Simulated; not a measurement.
The numbers below are computed, except where a source is named.
The neptunium ion Np79+, configuration [Ne] 3s2 3p2.

Level of theory: Dirac Kohn-Sham, PBE, spin-unpolarised, spherical densities, point nucleus; open shells are shared between the two j in proportion to 2j + 1 (a radial shooting solver on a logarithmic mesh with Libxc functionals).

Energy parts (hartree):
| part | energy |
|---|---|
| total | -20391.4336 |
| kinetic | 26665.6355 |
| electron-nucleus | -48359.3343 |
| Hartree | 1518.7299 |
| exchange-correlation | -216.4647 |

Orbitals (lengths in bohr, moments of r in powers of bohr; r(max) is where P^2 peaks):
\begin{tabular}{lrrrrr}
orbital & occ. & eigenvalue (hartree) & r(max) & <r^2> & <r^4> \\ \hline
1s1/2 & 2 & -4652.829 & 0.007948 & 0.0002530 & 1.837e-07 \\
2s1/2 & 2 & -1088.566 & 0.04745 & 0.003643 & 0.00002358 \\
2p1/2 & 2 & -1063.016 & 0.03374 & 0.002499 & 0.00001336 \\
2p3/2 & 4 & -910.8514 & 0.04266 & 0.003602 & 0.00002518 \\
3s1/2 & 2 & -439.3357 & 0.1289 & 0.02096 & 0.0006525 \\
3p1/2 & 0.666667 & -430.1267 & 0.1186 & 0.01847 & 0.0005308 \\
3p3/2 & 1.33333 & -388.5538 & 0.1342 & 0.02295 & 0.0008007 \\
\end{tabular}

The highest occupied level is 3p3/2 at -10573.1 eV. For comparison, the ionisation energy in NIST's Atomic Spectra Database is 11730 eV (theoretical). In exact Kohn-Sham theory the highest level is minus the ionisation energy; the functional's error, spin-orbit coupling or QED terms that a run lacks, the filling of open shells and the uncertainty of a tabulated value can all part the two. Summed over all electrons, <r^2> = 0.1120 bohr^2, which gives a Langevin (diamagnetic) susceptibility term of -0.0887 x 10^-6 cm^3/mol. The density falls to 0.001 e/bohr^3 at r = 0.43 bohr.

Beside tabulated values, note that spin-unpolarised runs miss the spin-polarisation part of the exchange energy of open shells.

Time and hardware: the calculation behind this took 0.07 s on one thread (processor not recorded).
